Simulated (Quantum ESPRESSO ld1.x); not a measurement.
Values are calculated unless marked as measured or tabulated.
Species: the fermium ion Fm90+. Configuration: 1s1.5 2s2 2p6 3d0.5 (fractional occupations, a model configuration). Code: ld1.x of Quantum ESPRESSO 7.5. Model: Dirac Kohn-Sham, LDA (Slater exchange, Perdew-Zunger correlation), spin-unpolarised, spherical densities, point nucleus; open shells are shared between the two j in proportion to 2j + 1.

Normalised radial functions P(r) = r R(r) (large component), r in bohr:

```
   r/bohr * 4f5/2 (the largest magnitude, 2.51, reaches the edge; | marks zero)
0.0007982 *
0.0008928 *
0.0009986 *
 0.001126 *
 0.001259 *
  0.00142 *
 0.001588 *
 0.001791 *
 0.002003 *
  0.00224 *
 0.002526 *
 0.002825 *
 0.003185 *
 0.003563 *
 0.003985 *
 0.004493 *
 0.005026 *
 0.005667 *
 0.006338 *
 0.007089 *
 0.007993 *
  0.00894 *
  0.01008 *
  0.01127 *
  0.01271 *
  0.01422 *
   0.0159 *
  0.01793 *
  0.02006 *
  0.02261 |*
  0.02529 |*
  0.02829 |*
   0.0319 | *
  0.03568 |  *
  0.04023 |   *
    0.045 |     *
  0.05073 |       *
  0.05675 |         *
  0.06347 |             *
  0.07156 |                 *
  0.08004 |                      *
  0.09025 |                            *
   0.1009 |                                  *
   0.1129 |                                        *
   0.1273 |                                              *
   0.1424 |                                                   *
   0.1605 |                                                      *
   0.1796 |                                                      *
   0.2009 |                                                   *
   0.2265 |                                              *
   0.2533 |                                      *
   0.2856 |                             *
   0.3194 |                     *
   0.3602 |             *
   0.4029 |       *
   0.4506 |   *
   0.5081 | *
   0.5683 |*
   0.6407 *
   0.7166 *
```

4f5/2 (empty): eigenvalue -7056.7 eV, 0 radial nodes, <r> = 0.193 bohr, 90 % of the charge inside 0.280 bohr.

Cost: the run behind this needed 1.2 s of wall time on one thread (processor not recorded).
